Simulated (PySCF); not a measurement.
PySCF job for HOSi, SMILES [SiH]=O, multiplicity 2, r2SCAN/def2-TZVPD. Geometry: PBE-D3(BJ)/def2-TZVPD. The isomer is the one that the SMILES or the coordinates give; other isomers of the formula were not compared.

```python
import numpy as np
from pyscf import gto, scf, dft, lo
from pyscf.data import radii
from pyscf.prop.polarizability import uks as pol

mol = gto.M(
    atom='''
    O     0.08245509    1.03703380    0.00000000
    Si   -0.12803611   -0.49366534    0.00000000
    H     1.13286485   -1.38495564    0.00000000
    ''',
    basis='def2-TZVPD',
    charge=0,
    spin=1,
    max_memory=1600,
    verbose=4,
)
mf = dft.UKS(mol, xc='r2scan').density_fit(auxbasis='def2-universal-jkfit')
mf.grids.level = 4
mf.conv_tol = 1e-10
mf.max_cycle = 100
mf.kernel()
fine, coarse = mf.grids, dft.Grids(mol).set(level=1).build(with_non0tab=True)
for _ in range(3):  # follow internal instabilities
    mf.grids = coarse
    mo, _, stable, _ = mf.stability(return_status=True, nroots=4)
    mf.grids = fine
    if stable:
        break
    mf.kernel(mf.make_rdm1(mo, mf.mo_occ))
mf.analyze()

# [left out here: the lines that compute and print the populations, bond orders and multipoles]
```

Log of the run:

```
PySCF version 2.14.0

[INPUT] verbose = 4
[INPUT] num. atoms = 3
[INPUT] num. electrons = 23
[INPUT] charge = 0
[INPUT] spin (= nelec alpha-beta = 2S) = 1
[INPUT] symmetry False subgroup None
[INPUT] Mole.unit = angstrom
[INPUT] Symbol           X                Y                Z      unit          X                Y                Z       unit  Magmom
[INPUT]  1 O      0.082455090000   1.037033800000   0.000000000000 AA    0.155817537676   1.959709863917   0.000000000000 Bohr   0.0
[INPUT]  2 Si    -0.128036110000  -0.493665340000   0.000000000000 AA   -0.241953181955  -0.932892289790   0.000000000000 Bohr   0.0
[INPUT]  3 H      1.132864850000  -1.384955640000   0.000000000000 AA    2.140804302646  -2.617186854272   0.000000000000 Bohr   0.0

nuclear repulsion = 44.75997840902
number of shells = 34
number of NR pGTOs = 135
number of NR cGTOs = 92
basis = def2-TZVPD
ecp = {}


[settings echo left out]
init E= -365.250241601178
  alpha nocc = 12  HOMO = -0.208756036264148  LUMO = -0.114394159970168
  beta  nocc = 11  HOMO = -0.408209819365665  LUMO = -0.208756036264155

WARN: HOMO -0.208756036264148 >= LUMO -0.208756036264155

cycle= 1 E= -364.98192781356  delta_E= 0.268  |g|= 0.771  |ddm|= 1.08
  alpha nocc = 12  HOMO = -0.0596495781341832  LUMO = 0.0282380189143801
  beta  nocc = 11  HOMO = -0.0689185755485766  LUMO = -0.0249798799347466
  HOMO = -0.0596495781342  LUMO = -0.0249798799347  gap/eV = 0.94341
cycle= 2 E= -359.816172257292  delta_E= 5.17  |g|= 2.58  |ddm|= 2.08
  alpha nocc = 12  HOMO = -0.219623629407138  LUMO = -0.0820220587968805
  beta  nocc = 11  HOMO = -0.303004018558583  LUMO = -0.148748725844463
  HOMO = -0.219623629407  LUMO = -0.148748725844  gap/eV = 1.92860
cycle= 3 E= -365.234374188997  delta_E= -5.42  |g|= 0.125  |ddm|= 1.91
  alpha nocc = 12  HOMO = -0.231248201463195  LUMO = -0.097232733125928
  beta  nocc = 11  HOMO = -0.26916778039581  LUMO = -0.163724134139287
  HOMO = -0.231248201463  LUMO = -0.163724134139  gap/eV = 1.83742
cycle= 4 E= -365.239163494042  delta_E= -0.00479  |g|= 0.13  |ddm|= 0.264
  alpha nocc = 12  HOMO = -0.234490316826374  LUMO = -0.095880789165939
  beta  nocc = 11  HOMO = -0.28038637106032  LUMO = -0.160571159407588
  HOMO = -0.234490316826  LUMO = -0.160571159408  gap/eV = 2.01144
cycle= 5 E= -365.247445081689  delta_E= -0.00828  |g|= 0.0592  |ddm|= 0.0708
  alpha nocc = 12  HOMO = -0.235435099173067  LUMO = -0.0953479681360108
  beta  nocc = 11  HOMO = -0.283137885107927  LUMO = -0.1591645522563
  HOMO = -0.235435099173  LUMO = -0.159164552256  gap/eV = 2.07543
cycle= 6 E= -365.248912532373  delta_E= -0.00147  |g|= 0.0215  |ddm|= 0.0326
  alpha nocc = 12  HOMO = -0.237652427450982  LUMO = -0.0963909527919782
  beta  nocc = 11  HOMO = -0.28672410100029  LUMO = -0.159568725803943
  HOMO = -0.237652427451  LUMO = -0.159568725804  gap/eV = 2.12477
cycle= 7 E= -365.249155535002  delta_E= -0.000243  |g|= 0.00167  |ddm|= 0.0177
  alpha nocc = 12  HOMO = -0.237350490042481  LUMO = -0.0961619934665023
  beta  nocc = 11  HOMO = -0.286297478057432  LUMO = -0.158920659009055
  HOMO = -0.237350490042  LUMO = -0.158920659009  gap/eV = 2.13418
cycle= 8 E= -365.249159470553  delta_E= -3.94e-06  |g|= 0.000718  |ddm|= 0.00289
  alpha nocc = 12  HOMO = -0.237440753627048  LUMO = -0.0963409831698741
  beta  nocc = 11  HOMO = -0.28625883537656  LUMO = -0.158890731454115
  HOMO = -0.237440753627  LUMO = -0.158890731454  gap/eV = 2.13745
cycle= 9 E= -365.249160784839  delta_E= -1.31e-06  |g|= 0.00041  |ddm|= 0.00174
  alpha nocc = 12  HOMO = -0.237477416350195  LUMO = -0.0964703253238923
  beta  nocc = 11  HOMO = -0.286210073334789  LUMO = -0.158905303875407
  HOMO = -0.23747741635  LUMO = -0.158905303875  gap/eV = 2.13806
cycle= 10 E= -365.249161220944  delta_E= -4.36e-07  |g|= 0.000204  |ddm|= 0.00138
  alpha nocc = 12  HOMO = -0.237463520580405  LUMO = -0.0964858734420844
  beta  nocc = 11  HOMO = -0.286205953072993  LUMO = -0.158909386897086
  HOMO = -0.23746352058  LUMO = -0.158909386897  gap/eV = 2.13757
cycle= 11 E= -365.249161268405  delta_E= -4.75e-08  |g|= 3.73e-05  |ddm|= 0.00044
  alpha nocc = 12  HOMO = -0.237466844617572  LUMO = -0.0964995084758797
  beta  nocc = 11  HOMO = -0.286216221910033  LUMO = -0.158926392901904
  HOMO = -0.237466844618  LUMO = -0.158926392902  gap/eV = 2.13719
cycle= 12 E= -365.249161270054  delta_E= -1.65e-09  |g|= 8.45e-06  |ddm|= 9.51e-05
  alpha nocc = 12  HOMO = -0.237465632042635  LUMO = -0.0964980400466473
  beta  nocc = 11  HOMO = -0.286215002502931  LUMO = -0.15892625413958
  HOMO = -0.237465632043  LUMO = -0.15892625414  gap/eV = 2.13717
cycle= 13 E= -365.249161270092  delta_E= -3.77e-11  |g|= 4.11e-06  |ddm|= 1.3e-05
  alpha nocc = 12  HOMO = -0.237465319502668  LUMO = -0.0964978664799077
  beta  nocc = 11  HOMO = -0.28621308191751  LUMO = -0.158926132869226
  HOMO = -0.237465319503  LUMO = -0.158926132869  gap/eV = 2.13716
Extra cycle  E= -365.249161270003  delta_E= 8.95e-11  |g|= 1.51e-05  |ddm|= 1.11e-05
[...]
spin_pop of  0 O 3px       0.00281
spin_pop of  0 O 3py      -0.00015
spin_pop of  0 O 3pz      -0.00018
spin_pop of  0 O 4px       0.00007
spin_pop of  0 O 4py       0.00018
spin_pop of  0 O 4pz      -0.00001
spin_pop of  0 O 5px       0.00028
spin_pop of  0 O 5py       0.00008
spin_pop of  0 O 5pz      -0.00007
spin_pop of  0 O 3dxy      0.00069
spin_pop of  0 O 3dyz     -0.00020
spin_pop of  0 O 3dz^2     0.00021
spin_pop of  0 O 3dxz     -0.00000
spin_pop of  0 O 3dx2-y2    0.00012
spin_pop of  0 O 4dxy      0.00027
spin_pop of  0 O 4dyz     -0.00008
spin_pop of  0 O 4dz^2     0.00010
spin_pop of  0 O 4dxz     -0.00000
spin_pop of  0 O 4dx2-y2    0.00008
spin_pop of  0 O 5dxy     -0.00000
spin_pop of  0 O 5dyz      0.00000
spin_pop of  0 O 5dz^2     0.00004
spin_pop of  0 O 5dxz     -0.00000
spin_pop of  0 O 5dx2-y2    0.00002
spin_pop of  0 O 4f-3     -0.00002
spin_pop of  0 O 4f-2      0.00001
spin_pop of  0 O 4f-1      0.00003
spin_pop of  0 O 4f+0      0.00002
spin_pop of  0 O 4f+1      0.00001
spin_pop of  0 O 4f+2     -0.00003
spin_pop of  0 O 4f+3      0.00003
spin_pop of  1 Si 1s       -0.00000
spin_pop of  1 Si 2s        0.00001
spin_pop of  1 Si 3s        0.21048
spin_pop of  1 Si 4s        0.00527
spin_pop of  1 Si 5s        0.00020
spin_pop of  1 Si 6s        0.00010
spin_pop of  1 Si 2px      -0.00000
spin_pop of  1 Si 2py      -0.00000
spin_pop of  1 Si 2pz      -0.00001
spin_pop of  1 Si 3px       0.26773
spin_pop of  1 Si 3py       0.03711
spin_pop of  1 Si 3pz       0.01512
spin_pop of  1 Si 4px       0.00032
spin_pop of  1 Si 4py       0.00009
spin_pop of  1 Si 4pz       0.00004
spin_pop of  1 Si 5px       0.00006
spin_pop of  1 Si 5py       0.00009
spin_pop of  1 Si 5pz      -0.00000
spin_pop of  1 Si 6px       0.00001
spin_pop of  1 Si 6py       0.00001
spin_pop of  1 Si 6pz       0.00000
spin_pop of  1 Si 3dxy      0.00883
spin_pop of  1 Si 3dyz     -0.00167
spin_pop of  1 Si 3dz^2     0.00080
spin_pop of  1 Si 3dxz     -0.00054
spin_pop of  1 Si 3dx2-y2    0.00076
spin_pop of  1 Si 4dxy     -0.00008
spin_pop of  1 Si 4dyz      0.00004
spin_pop of  1 Si 4dz^2     0.00006
spin_pop of  1 Si 4dxz     -0.00000
spin_pop of  1 Si 4dx2-y2   -0.00004
spin_pop of  1 Si 5dxy      0.00056
spin_pop of  1 Si 5dyz     -0.00001
spin_pop of  1 Si 5dz^2     0.00008
spin_pop of  1 Si 5dxz      0.00000
spin_pop of  1 Si 5dx2-y2    0.00003
spin_pop of  1 Si 4f-3      0.00035
spin_pop of  1 Si 4f-2      0.00001
spin_pop of  1 Si 4f-1      0.00003
spin_pop of  1 Si 4f+0     -0.00001
spin_pop of  1 Si 4f+1      0.00008
spin_pop of  1 Si 4f+2     -0.00006
spin_pop of  1 Si 4f+3     -0.00025
spin_pop of  2 H 1s        0.20733
spin_pop of  2 H 2s        0.00044
spin_pop of  2 H 3s        0.00130
spin_pop of  2 H 2px      -0.00057
spin_pop of  2 H 2py       0.00026
spin_pop of  2 H 2pz       0.00003
spin_pop of  2 H 3px       0.00047
spin_pop of  2 H 3py       0.00113
spin_pop of  2 H 3pz       0.00006
 ** Mulliken Spin Density (per atom)  **
spin density of  0 O =      0.24396
spin density of  1 Si =      0.54560
spin density of  2 H =      0.21044
 ** Mulliken pop alpha/beta on meta-lowdin orthogonal AOs **
 ** Mulliken pop       alpha | beta **
pop of  0 O 1s        0.99998 | 0.99998
pop of  0 O 2s        0.88900 | 0.88628
pop of  0 O 3s        0.00237 | 0.00199
pop of  0 O 4s        0.00134 | 0.00090
pop of  0 O 5s        0.00068 | 0.00023
pop of  0 O 6s        0.00019 | 0.00002
pop of  0 O 2px       0.92652 | 0.70783
pop of  0 O 2py       0.85046 | 0.82119
pop of  0 O 2pz       0.76954 | 0.78198
pop of  0 O 3px       0.00386 | 0.00105
pop of  0 O 3py       0.00045 | 0.00060
pop of  0 O 3pz       0.00009 | 0.00027
pop of  0 O 4px       0.00060 | 0.00053
pop of  0 O 4py       0.00060 | 0.00043
pop of  0 O 4pz       0.00052 | 0.00053
pop of  0 O 5px       0.00061 | 0.00034
pop of  0 O 5py       0.00038 | 0.00030
pop of  0 O 5pz       0.00033 | 0.00040
pop of  0 O 3dxy      0.00271 | 0.00203
pop of  0 O 3dyz      0.00206 | 0.00226
pop of  0 O 3dz^2     0.00117 | 0.00096
pop of  0 O 3dxz      0.00003 | 0.00003
pop of  0 O 3dx2-y2    0.00336 | 0.00324
pop of  0 O 4dxy      0.00062 | 0.00035
pop of  0 O 4dyz      0.00029 | 0.00037
pop of  0 O 4dz^2     0.00029 | 0.00018
pop of  0 O 4dxz      0.00000 | 0.00000
pop of  0 O 4dx2-y2    0.00069 | 0.00061
pop of  0 O 5dxy      0.00007 | 0.00007
pop of  0 O 5dyz      0.00003 | 0.00003
pop of  0 O 5dz^2     0.00008 | 0.00004
pop of  0 O 5dxz      0.00000 | 0.00000
pop of  0 O 5dx2-y2    0.00006 | 0.00004
pop of  0 O 4f-3      0.00013 | 0.00015
pop of  0 O 4f-2      0.00001 | 0.00000
pop of  0 O 4f-1      0.00009 | 0.00006
pop of  0 O 4f+0      0.00004 | 0.00003
pop of  0 O 4f+1      0.00001 | 0.00000
pop of  0 O 4f+2      0.00005 | 0.00007
pop of  0 O 4f+3      0.00013 | 0.00010
pop of  1 Si 1s        0.99999 | 0.99999
pop of  1 Si 2s        0.99987 | 0.99986
pop of  1 Si 3s        0.77101 | 0.56053
pop of  1 Si 4s        0.00821 | 0.00294
pop of  1 Si 5s        0.00042 | 0.00022
pop of  1 Si 6s        0.00015 | 0.00005
pop of  1 Si 2px       0.99994 | 0.99995
pop of  1 Si 2py       0.99995 | 0.99995
pop of  1 Si 2pz       0.99993 | 0.99994
pop of  1 Si 3px       0.54657 | 0.27884
pop of  1 Si 3py       0.31041 | 0.27330
pop of  1 Si 3pz       0.21923 | 0.20411
pop of  1 Si 4px       0.00299 | 0.00267
pop of  1 Si 4py       0.00620 | 0.00611
pop of  1 Si 4pz       0.00158 | 0.00154
pop of  1 Si 5px       0.00007 | 0.00001
pop of  1 Si 5py       0.00118 | 0.00108
pop of  1 Si 5pz       0.00002 | 0.00002
pop of  1 Si 6px       0.00002 | 0.00001
pop of  1 Si 6py       0.00011 | 0.00010
pop of  1 Si 6pz       0.00000 | 0.00000
pop of  1 Si 3dxy      0.01857 | 0.00974
pop of  1 Si 3dyz      0.00516 | 0.00684
pop of  1 Si 3dz^2     0.00176 | 0.00096
pop of  1 Si 3dxz      0.00004 | 0.00058
pop of  1 Si 3dx2-y2    0.00295 | 0.00219
pop of  1 Si 4dxy      0.00082 | 0.00091
pop of  1 Si 4dyz      0.00046 | 0.00042
pop of  1 Si 4dz^2     0.00019 | 0.00014
pop of  1 Si 4dxz      0.00000 | 0.00000
pop of  1 Si 4dx2-y2    0.00051 | 0.00055
pop of  1 Si 5dxy      0.00083 | 0.00027
pop of  1 Si 5dyz      0.00012 | 0.00013
pop of  1 Si 5dz^2     0.00015 | 0.00007
pop of  1 Si 5dxz      0.00000 | 0.00000
pop of  1 Si 5dx2-y2    0.00033 | 0.00030
pop of  1 Si 4f-3      0.00055 | 0.00020
pop of  1 Si 4f-2      0.00002 | 0.00001
pop of  1 Si 4f-1      0.00006 | 0.00003
pop of  1 Si 4f+0      0.00010 | 0.00011
pop of  1 Si 4f+1      0.00019 | 0.00011
pop of  1 Si 4f+2      0.00009 | 0.00015
pop of  1 Si 4f+3      0.00020 | 0.00045
pop of  2 H 1s        0.63166 | 0.42432
pop of  2 H 2s        0.00232 | 0.00189
pop of  2 H 3s        0.00160 | 0.00030
pop of  2 H 2px       0.00110 | 0.00167
pop of  2 H 2py       0.00076 | 0.00050
pop of  2 H 2pz       0.00006 | 0.00003
pop of  2 H 3px       0.00060 | 0.00013
pop of  2 H 3py       0.00130 | 0.00017
pop of  2 H 3pz       0.00020 | 0.00014
In total            12.00000 | 11.00000
 [note: PySCF takes these on meta-Lowdin orbitals]
 ** Mulliken atomic charges   ( Nelec_alpha | Nelec_beta ) **
charge of  0O =     -0.67497  (     4.45946      4.21550 )
charge of  1Si =      0.74370  (     6.90095      6.35535 )
charge of  2H =     -0.06873  (     0.63959      0.42914 )
Dipole moment(X, Y, Z, Debye): -0.15948, -3.23535,  0.00000
Mulliken charges [-0.4036  0.3809  0.0227] spin [0.251  0.4989 0.2501]
lowdin charges [-0.5302  0.6534 -0.1232] spin [0.254  0.5623 0.1837]
meta_lowdin charges [-0.675   0.7437 -0.0687] spin [0.244  0.5456 0.2104]
bond order O1-Si2: Mayer 2.223, Wiberg (Lowdin) 3.016
bond order O1-H3: Mayer 0.066, Wiberg (Lowdin) 0.298
bond order Si2-H3: Mayer 0.833, Wiberg (Lowdin) 1.022
dipole / D [-0.1595 -3.2353  0.    ] traceless quadrupole (Buckingham) / D A [[ 0.0873 -0.3271  0.    ]
 [-0.3271 -2.9998 -0.    ]
 [ 0.     -0.      2.9125]]
ESP charges [-0.4405  0.4258  0.0148]
Isotropic polarizability 34.4200014593
Polarizability anisotropy 9.50183182634
```

The run converged.
